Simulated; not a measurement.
Reactions of `COB(C)S`.

Program: an electronic-structure code. Geometries: PBE0-D4/def2-TZVP. ΔE: electronic, gas phase. CCSD(T)/CBS is the MP2 limit (def2-TZVPP, def2-QZVPP) plus CCSD(T) − MP2 in def2-TZVPP, frozen cores. This one scheme is used for every species. Functionals use def2-TZVPP. For Br outer-core shells are correlated without core-valence functions, which leaves a few kJ/mol of doubt a bond. Scalar relativity is left out up to krypton. One conformer a species, not always the lowest.

```csv
reaction,ωB97X-V (eV),CCSD(T)/CBS(def2) (eV)
`COB(C)S` + HBr → `CB(S)Br` + CH₃OH,0.55,0.50
`COB(C)S` + HBr → `COB(C)Br` + H₂S,-0.16,-0.19
`COB(C)S` + H₂O → `COB(C)O` + H₂S,-0.63,-0.55
`COB(C)S` + `[NH2][Al]([Cl])[Cl]` → `C[NH][Al]([Cl])[Cl]` + `CB(O)S`,-0.05,-0.06
`COB(C)S` + `CCSSC` → `CCSSCC` + `CB(O)S`,-0.52,-0.57
`COB(C)S` + H₂O → `CB(O)S` + CH₃OH,0.07,0.13
`COB(C)S` + H₂ → `COBS` + CH₄,-0.21,-0.18
`COB(C)S` + BH₃ → `BB(C)OC` + H₂S,0.98,1.01
`COB(C)S` + H₂S → `CB(S)S` + CH₃OH,0.60,0.58
`COB(C)S` + H–F → `COB(C)F` + H₂S,-0.80,-0.70
```

Largest T1 diagnostic: 0.013, for `COBS`.

Wall times of runs on species here: PBE0-D4/def2-TZVP vibrational analysis (19 runs), 0.15 s to 5.1 min each. They ran on 2 to 4 threads of various AMD EPYC, Arm Neoverse and Intel Xeon processors (where recorded), plus one NVIDIA H100 GPU for 2 of the runs. Some shared hosts and GPUs; development build.
